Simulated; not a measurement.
Reactions of `O[SiH2]CS`.

Isolated molecules relaxed with PBE0-D4/def2-TZVP; ΔE leaves out vibrations. CBS: MP2 limit from def2 TZ/QZ plus the TZ coupled-cluster correction, frozen cores. This one scheme is used for every species. DFT in def2-TZVPP. B3LYP here is the variant with VWN-RPA as its local correlation; programs differ in this. Triplets are unrestricted, without spin–orbit coupling. For Br, Se outer-core shells are correlated without core-valence functions, which leaves a few kJ/mol of doubt a bond. Scalar relativity is left out up to krypton. One conformer a species, not always the lowest.

```
                                                       reaction  CCSD/CBS(def2) (kcal/mol)  B3LYP-D4 (kcal/mol)
                `O[SiH2]CS` + `N=COCF` → `O[SiH2]OCF` + `N=CCS`                      -28.5                -26.3
                                 `O[SiH2]CS` → `O[SiH]` + CH₃SH                       45.0                 43.5
                        `O[SiH2]CS` + `SS` → `SC[SiH2]SS` + H₂O                        9.6                 10.1
                                 `O[SiH2]CS` → `OCS` + `[SiH2]`                       99.5                 97.8
`O[SiH2]CS` + `F[SiH](F)[SeH]` → `O[SiH](F)CS` + `F[SiH2][SeH]`                       -1.8                 -1.9
              `O[SiH2]CS` + `COB(S)S` → `SC[SiH2]S` + `COB(O)S`                       -6.1                 -6.1
      `O[SiH2]CS` + `C=C[SiH2]O` → `C=C[SiH](O)[SiH2]O` + CH₃SH                        5.4                  4.1
                   `O[SiH2]CS` → `[CH2]` (triplet) + `O[SiH2]S`                       83.0                 84.2
                          `O[SiH2]CS` + NH₃ → `NCS` + `O[SiH3]`                       20.6                 20.0
                         `O[SiH2]CS` + HBr → `O[SiH2]CBr` + H₂S                        1.3                  1.8
```

(1) Give the CCSD(T)/CBS values in the same order. (An estimate is asked.)

Largest T1 diagnostic: 0.016, for `O[SiH]`.

## Answers

(1) The program gave: -27.5, 45.7, 8.7, 100.5, -1.7, -5.8, 5.5, 85.9, 21.1, 1.5 kcal/mol.

Wall-clock times of runs on species here (2 to 14 atoms): PBE0-D4/def2-TZVPP single point (27 runs), 0.2 to 5.5 s each on 2 to 4 threads, plus one NVIDIA H100 GPU for one of the runs; PBE0-D4/def2-TZVP vibrational analysis (21 runs), 0.8 s to 4 min each on 2 to 4 threads. They ran on various AMD EPYC, Arm Neoverse and Intel Xeon processors (where recorded). Some hosts and some GPUs were shared with other jobs. The program was a development build.
